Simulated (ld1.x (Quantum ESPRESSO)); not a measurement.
Pt PAW: all-electron and pseudo phase curves

ld1.x (Quantum ESPRESSO) 7.5 input, shortened:

```
&input
   title='Pt', zed=78., rel=2, dft='PBE', iswitch=3,
   config='[Xe] 4f14 5d9 6s0 6p1', rel_dist='average'
 /
 &inputp
   pseudotype=3, lpaw=.true., tm=.true., lloc=-1, rcloc=1.55,
   nlcc=.true., new_core_ps=.true.,
   which_augfun='BG', rmatch_augfun=1.40
 /
6
6S  1  0   0.00   0.00  1.30  1.80  0.0
6S  1  0   0.00   2.60  1.30  1.80  0.0
6P  2  1   1.00   0.00  2.10  2.85  0.0
6P  2  1   0.00   1.20  2.10  2.85  0.0
5D  3  2   9.00   0.00  1.35  1.70  0.0
5D  3  2   0.00  -0.20  1.35  1.70  0.0
 &test
   configts(1)='5d9 6s0 6p1'
 /
```

Open shells are filled in proportion to 2j + 1 (rel_dist='average').

The phase is arctan(r·u′/u) with u = r·R(r), unwrapped; energies in Ry, scanned from -3 to 5 Ry. A pole is an energy at which the radial function vanishes at the test radius. The pseudo phase is shifted by a multiple of π to meet the all-electron one at the reference energy, and phase errors are pseudo minus all-electron; the curves can meet again beyond the range given. Levels narrower than the energy grid can be missing from the lists of poles.

```tsv
channel	radius (bohr)	reference energy (Ry)	poles, all-electron	poles, pseudo	unbroken range about the reference energy with phases within 0.05 rad	phase error 1 Ry above the reference energy (rad)
s	3.12	-0.52	0.40	0.40	the whole range	-0.001
p1/2	3.12	-0.17	1.32	1.32	-0.9 to 3.8	+0.000
p3/2	3.12	-0.12	1.74	1.74	-2.2 to 3.8	-0.000
d3/2	3.12	-0.66	-0.52, 3.69	-0.52, 3.62	the whole range	-0.000
d5/2	3.12	-0.56	-0.40, 3.81	-0.40, 3.79	the whole range	-0.000
```

The ghost test of this file was not conclusive.

Phases in the s channel:

```json
{"E (Ry)": "-3.00", "all-electron": "1.353", "pseudo": "1.353"}
{"E (Ry)": "-2.76", "all-electron": "1.339", "pseudo": "1.339"}
{"E (Ry)": "-2.52", "all-electron": "1.322", "pseudo": "1.322"}
{"E (Ry)": "-2.28", "all-electron": "1.301", "pseudo": "1.301"}
{"E (Ry)": "-2.04", "all-electron": "1.273", "pseudo": "1.273"}
{"E (Ry)": "-1.80", "all-electron": "1.235", "pseudo": "1.234"}
{"E (Ry)": "-1.56", "all-electron": "1.178", "pseudo": "1.177"}
{"E (Ry)": "-1.32", "all-electron": "1.083", "pseudo": "1.083"}
{"E (Ry)": "-1.08", "all-electron": "0.897", "pseudo": "0.896"}
{"E (Ry)": "-0.84", "all-electron": "0.423", "pseudo": "0.422"}
{"E (Ry)": "-0.60", "all-electron": "-0.568", "pseudo": "-0.568"}
{"E (Ry)": "-0.36", "all-electron": "-1.157", "pseudo": "-1.157"}
{"E (Ry)": "-0.12", "all-electron": "-1.381", "pseudo": "-1.381"}
{"E (Ry)": "0.12", "all-electron": "-1.493", "pseudo": "-1.493"}
{"E (Ry)": "0.36", "all-electron": "-1.562", "pseudo": "-1.563"}
{"E (Ry)": "0.60", "all-electron": "-1.612", "pseudo": "-1.613"}
{"E (Ry)": "0.84", "all-electron": "-1.654", "pseudo": "-1.654"}
{"E (Ry)": "1.08", "all-electron": "-1.692", "pseudo": "-1.692"}
{"E (Ry)": "1.32", "all-electron": "-1.730", "pseudo": "-1.731"}
{"E (Ry)": "1.56", "all-electron": "-1.773", "pseudo": "-1.774"}
{"E (Ry)": "1.80", "all-electron": "-1.825", "pseudo": "-1.825"}
{"E (Ry)": "2.04", "all-electron": "-1.893", "pseudo": "-1.894"}
{"E (Ry)": "2.28", "all-electron": "-1.996", "pseudo": "-1.996"}
{"E (Ry)": "2.52", "all-electron": "-2.167", "pseudo": "-2.167"}
{"E (Ry)": "2.76", "all-electron": "-2.503", "pseudo": "-2.503"}
{"E (Ry)": "3.00", "all-electron": "-3.143", "pseudo": "-3.148"}
{"E (Ry)": "3.24", "all-electron": "-3.805", "pseudo": "-3.815"}
{"E (Ry)": "3.48", "all-electron": "-4.159", "pseudo": "-4.169"}
{"E (Ry)": "3.72", "all-electron": "-4.337", "pseudo": "-4.347"}
{"E (Ry)": "3.96", "all-electron": "-4.440", "pseudo": "-4.450"}
{"E (Ry)": "4.20", "all-electron": "-4.506", "pseudo": "-4.517"}
{"E (Ry)": "4.44", "all-electron": "-4.553", "pseudo": "-4.564"}
{"E (Ry)": "4.68", "all-electron": "-4.587", "pseudo": "-4.600"}
{"E (Ry)": "4.92", "all-electron": "-4.615", "pseudo": "-4.629"}
```

Cost: the run behind this took 2.5 s on one thread (processor not recorded).
